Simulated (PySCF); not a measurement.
## NMR parameters of SnClMe3

SnClMe3, C3H9ClSn, point group C1.

Geometry:
```csv
atom,x (Å),y (Å),z (Å)
Sn1,0.006,-0.007,0.384
Cl2,0.023,0.008,2.762
C3,2.065,-0.011,-0.211
H4,2.577,0.855,0.233
H5,2.136,0.052,-1.307
H6,2.555,-0.933,0.130
C7,-1.022,1.785,-0.179
H8,-2.052,1.758,0.203
H9,-1.048,1.881,-1.275
H10,-0.506,2.657,0.245
C11,-1.049,-1.789,-0.165
H12,-2.078,-1.740,0.218
H13,-0.549,-2.668,0.264
H14,-1.078,-1.890,-1.260
```

GIAO calculations in PySCF 2.14.0 with density-fitted response routines on the PBE0-D3(BJ)/def2-SVP structure: isolated species, scalar relativity only through the core potential, equivalent atoms averaged; basis pcSseg-1 (def2-TZVP on Sn).

**Question.** Give the isotropic shieldings (ppm) with PBE0, wB97X-D.

**Answer.** 
| atoms | environment | PBE0 | wB97X-D |
| --- | --- | --- | --- |
| Cl2 | chlorine bonded to Sn | 1003 | 1013 |
| C3/C7/C11 | carbon bonded to Sn, 3 H | 185.3 | 186.3 |
| H4/H5/H6/H8/H9/H10/H12/H13/H14 | hydrogen on a carbon bonded to Sn | 30.88 | 31.02 |
| HOMO–LUMO gap (eV) | – | 8.04 | 11.62 |

**Question.** And the chemical shifts, against references computed in the same way?

**Answer.** 
| atoms | nucleus, reference | PBE0 | wB97X-D |
| --- | --- | --- | --- |
| Cl2 | ³⁵Cl, HCl | -59 | -74 |
| C3/C7/C11 | ¹³C, TMS | -0.9 | -1.7 |
| H4/H5/H6/H8/H9/H10/H12/H13/H14 | ¹H, TMS | 0.39 | 0.36 |

**Question.** Which part of the shielding of Cl2 depends on the functional?

**Answer.** Diamagnetic: PBE0 1150, wB97X-D 1150 ppm; paramagnetic: PBE0 -147, wB97X-D -137 ppm. The diamagnetic part, set mainly by inner electrons, hardly moves; the paramagnetic part goes with low-lying magnetically allowed excitations and carries the spread.

Sn is described by an effective core potential, so it has no shielding of its own here; spin–orbit effects on the atoms bonded to it, which can be large, are absent, and the values of these neighbours are rough.

Wall times with 14 atoms in the input: wB97X-D/pcSseg-1 Sn:def2-TZVP NMR shielding, 49 s; PBE0/pcSseg-1 Sn:def2-TZVP NMR shielding, 61 s. They ran on one thread of AMD EPYC. The times give a sense of scale, and aren't a controlled comparison. The hosts were shared with other jobs.
